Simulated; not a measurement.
# One arrangement of a pair

The pair of K⁺ (SMILES [K+], atom 1) and C3H6 (SMILES C1CC1, atoms 2–10), both closed shells, in one local arrangement (a lower one may exist), relaxed at PBE0-D4/def2-TZVP:

```
atom    x (Å)    y (Å)    z (Å)
  K1   0.8464  -0.9718  -2.7324
  C2   0.6592   0.3888  -0.0536
  C3  -0.3277   0.3758   1.0655
  C4  -0.6008  -0.4555  -0.1432
  H5   0.7218   1.3011  -0.6386
  H6   1.6096  -0.1032   0.1283
  H7  -0.9312   1.2611   1.2124
  H8  -0.0478  -0.1384   1.9748
  H9  -0.5216  -1.5316  -0.0232
 H10  -1.4081  -0.1262  -0.7899
```

Computed with an electronic-structure code (basis: def2-TZVPPD, with def2-QZVPPD for the basis limit); correlated methods freeze the cores. The outer core shell of Li, Na, Mg and K is correlated. The def2 sets are not built for correlating such inner shells, so the correlated values are less sure here. B3LYP uses VWN-RPA correlation. Extrapolation: Hartree–Fock as exp(−7.88 √X), correlation as X^−2.97. Interaction energies count from these two fragments, frozen as in the pair, with the counterpoise correction; negative means bound.

(1) What is the interaction energy by CCSD(T) at an estimated basis limit (MP2 extrapolated from triple and quadruple zeta, plus CCSD(T) − MP2 in triple zeta)? (An estimate is asked for; the value comes from the calculation.)

The T1 diagnostic stays at or below 0.008.

Answers

(1) The calculation gives: -10.89 kcal/mol. Hartree–Fock alone gives -8.07 kcal/mol at the basis limit. It counts from the two fragments frozen as in the pair.

The same quantity by other methods in triple zeta, and each one's difference from that estimate:
| method | E_int (kcal/mol) | difference |
| --- | --- | --- |
| PBE-D4 | -10.96 | -0.07 |
| revPBE-D4 | -10.00 | 0.89 |
| BLYP-D4 | -10.28 | 0.61 |
| r2SCAN-D4 | -10.81 | 0.08 |
| B97M-V | -10.39 | 0.50 |
| PBE0-D4 | -10.85 | 0.04 |
| B3LYP-D4 | -10.54 | 0.34 |
| HSE06-D4 | -10.85 | 0.04 |
| wB97X-V | -10.64 | 0.25 |
| wB97M-V | -10.73 | 0.16 |
| B2PLYP | -9.73 | 1.16 |
| HF | -7.93 | 2.96 |
| MP2 | -10.19 | 0.70 |
| CCSD | -9.57 | 1.32 |
| CCSD(T) | -9.81 | 1.08 |
Differences are method less estimate.

Energy to bend the free fragments (PBE0-D4 minima) into their shapes in the pair, CCSD(T)/def2-TZVPPD: C3H6 0.46 kcal/mol. This must be added to the interaction energy to get the binding energy from relaxed fragments.

Basis-set superposition shift (counterpoise-corrected less uncorrected): CCSD(T) 1.42; MP2 1.32; HF 0.12; PBE0-D4 0.25; wB97M-V 0.23 kcal/mol.

For scale, one of the runs: CCSD(T)/def2-TZVPPD, 249 basis functions, launched by `dft run in.yaml --threads 4 --pin off --events-out ev --progress --plain --max-ram 9574MiB`. Time: 77 s of wall clock on 4 CPU threads of an Intel Xeon Platinum 8488C; the host was shared. Peak host memory: 5.4 GiB.
